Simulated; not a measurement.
Reactions of H₇N₂OSiY (`[NH2][Y]([NH2])[O][SiH3]`).

Computed with an electronic-structure code on PBE0-D4/def2-TZVP structures; ΔE is electronic, products minus reactants. CCSD(T)/CBS is the MP2 limit (def2-TZVPP, def2-QZVPP) plus CCSD(T) − MP2 in def2-TZVPP, frozen cores. This one scheme is used for every species. Functionals use def2-TZVPP. Elements past krypton have def2 core potentials. For Br, Ge, Y outer-core shells are correlated without core-valence functions, which leaves a few kJ/mol of doubt a bond. Scalar relativity is left out up to krypton. One conformer a species, not always the lowest.

```tsv
reaction	r2SCAN-D4 (kJ/mol)	PBE0-D4 (kJ/mol)	MP2/CBS(def2) (kJ/mol)	CCSD(T)/CBS(def2) (kJ/mol)
`[NH2][Y]([NH2])[O][SiH3]` + NH₃ → `[NH2][Y]([NH2])[NH2]` + `O[SiH3]`	110	107	112	111
`[NH2][Y]([NH2])[O][SiH3]` + `BN[SiH2]Cl` → `BN([SiH3])[SiH2]Cl` + `[NH2][Y]([NH2])[OH]`	77	72	70	73
`[NH2][Y]([NH2])[O][SiH3]` + `[OH][GeH2][SH]` → `[SiH3][O][GeH2][SH]` + `[NH2][Y]([NH2])[OH]`	16	15	12	14
`[NH2][Y]([NH2])[O][SiH3]` + H–F → `[NH2][Y]([NH2])[F]` + `O[SiH3]`	-37	-33	-23	-25
`[NH2][Y]([NH2])[O][SiH3]` + `NB(N)O[SiH3]` → `[NH2][Y]([O][SiH3])[O][SiH3]` + `NB(N)N`	-60	-60	-66	-63
`[NH2][Y]([NH2])[O][SiH3]` + `CC(O)S` → `[CH3][Y]([NH2])[NH2]` + `OC(S)O[SiH3]`	236	233	254	247
`[NH2][Y]([NH2])[O][SiH3]` + `[OH][Al]([Cl])[Br]` → `[NH2][Y]([NH2])[OH]` + `[SiH3][O][Al]([Cl])[Br]`	9	8	6	7
`[NH2][Y]([NH2])[O][SiH3]` + `CC[Si]F` → `[NH2][Y]([NH2])[F]` + `CC[Si]O[SiH3]`	-10	-13	-7	-6
`[NH2][Y]([NH2])[O][SiH3]` + H₂O → `[NH2][Y]([NH2])[OH]` + `O[SiH3]`	29	30	32	33
`[NH2][Y]([NH2])[O][SiH3]` + `NBOCF` → `[NH2][Y]([NH2])[NH2]` + `FCOBO[SiH3]`	92	92	93	91
```

Largest T1 diagnostic: 0.013, for `[NH2][Y]([NH2])[F]`.

Wall times of runs on species here (2 to 14 atoms): PBE0-D4/def2-TZVPP single point (24 runs), 0.15 to 6 s each on 2 to 4 threads, plus one NVIDIA H100 GPU for one of the runs; CCSD(T)/def2-TZVPP single point (24 runs), 0.25 s to 5.8 min each on 2 to 4 threads, plus one NVIDIA H100 GPU for 2 of the runs. They ran on various AMD EPYC, Arm Neoverse and Intel Xeon processors (where recorded). Some hosts and some GPUs were shared, and the program was a development build.
